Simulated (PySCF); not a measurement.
Ga(F)2(OH)(SH2) (F2GaH3OS), SMILES S.[OH][Ga]([F])[F] (of its parts, which are bonded in the computed structure), neutral, multiplicity 1. Atoms are numbered in the order given.

```xyz
8

Ga     0.4257     0.1833    -0.2072
F      0.9970     1.5404     0.7435
F      1.1991    -1.3662     0.1028
O     -0.2641     0.4607    -1.8283
H     -0.1675     1.3702    -2.1288
S     -1.7062    -0.6031     0.9289
H     -2.2398    -0.8235    -0.2954
H     -1.1441    -1.8329     0.9958
```

Geometry: PBE0-D3(BJ)/def2-SVP. The values are those of a single conformer.

All values below come from PBE/def2-TZVP (PySCF).

ESP charges are fitted to the potential on shells at 1.4 to 2.0 van der Waals radii. Atomic charges (e):

| atom | IAO | ESP fit | Mulliken |
|---|---|---|---|
| Ga1 | 1.14 | 0.97 | [?] |
| F2 | -0.52 | -0.43 | [?] |
| F3 | -0.53 | -0.42 | [?] |
| O4 | -0.76 | -0.75 | -0.52 |
| H5 | 0.36 | 0.39 | [?] |
| S6 | 0.01 | -0.13 | -0.20 |
| H7 | 0.15 | 0.18 | 0.22 |
| H8 | 0.15 | 0.19 | 0.23 |

### Question
Complete the blanks. (Estimate from the structure and the level; the computed values follow.)

### Answer

- Ga1, Mulliken: 0.67
- F2, Mulliken: -0.35
- F3, Mulliken: -0.36
- H5, Mulliken: 0.31
